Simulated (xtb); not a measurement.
The aim was a geometry optimisation of C$_{3}$H$_{5}$ (SMILES [CH2]C=C), doublet, starting from a GFN2-xTB geometry with atoms displaced at random by about 0.06 Å a coordinate, using GFN2-xTB run with xtb 6.7.1.

The xtb input:
```
$ xtb mol.xyz --gfn 2 --chrg 0 --uhf 1 --opt --iterations 3 --json

# file mol.xyz
8

C     -0.69866365     0.54545638    -0.88628339
C      0.03990292    -0.42842936    -0.16239700
C      0.56494939    -0.18444031     1.07765273
H     -1.18300823     0.25098251    -1.82131520
H     -0.88858536     1.36505467    -0.45234383
H      0.30685970    -1.33455639    -0.67524841
H      1.27370187    -0.82145498     1.61146442
H      0.61800557     0.94968114     1.33406071
```

The log (banner, timings and long lists left out):

```
          :  Broyden damping             0.4000000          :
          :  net charge                          0          :
          :  unpaired electrons                  1          :
          ...................................................

 iter      E             dE          RMSdq      gap      omega  full diag
   1     -9.0026310 -0.900263E+01  0.423E+00    4.01       0.0  T
   2     -9.0179572 -0.153262E-01  0.249E+00    3.82       1.0  T
   3     -9.0172256  0.731586E-03  0.906E-01    4.02       1.0  T

   *** convergence criteria cannot be satisfied within 3 iterations ***

         #    Occupation            Energy/Eh            Energy/eV
      -------------------------------------------------------------
         1        2.0000           -0.6234713             -16.9655
       ...           ...                  ...                  ...
         3        2.0000           -0.5474969             -14.8981
         4        2.0000           -0.5130951             -13.9620
         5        2.0000           -0.4848569             -13.1936
         6        2.0000           -0.4590236             -12.4907
         7        2.0000           -0.4460425             -12.1374
         8        2.0000           -0.4268981             -11.6165
ERROR STOP

Error termination. Backtrace:
         9        1.0000           -0.3364922              -9.1564 (HOMO)
        10                         -0.1888390              -5.1386 (LUMO)
        11                          0.0763689               2.0781
        12                          0.1143225               3.1109
        13                          0.2046087               5.5677
        14                          0.2060471               5.6068
       ...                                ...                  ...
        17                          0.6232314              16.9590
      -------------------------------------------------------------
                  HL-Gap            0.1476532 Eh            4.0178 eV
             Fermi-level           -0.3221803 Eh           -8.7670 eV

########################################################################
[ERROR] Program stopped due to fatal error
-3- Single point calculation terminated
-2- xtb_calculator_singlepoint: Electronic structure method terminated
-1- scf: Self consistent charge iterator did not converge
########################################################################

abnormal termination of xtb
```

Problem. Why isn't this the intended calculation, and what should change?

Solution. --iterations 3 is too few SCF cycles. The run doesn't converge: `-1- scf: Self consistent charge iterator did not converge`. Mend: leave the default.
```diff
-$ xtb mol.xyz --gfn 2 --chrg 0 --uhf 1 --opt --iterations 3 --json
+$ xtb mol.xyz --gfn 2 --chrg 0 --uhf 1 --opt --json
```
The mended run converges to a total energy of -8.86966 Eh at the optimised geometry.
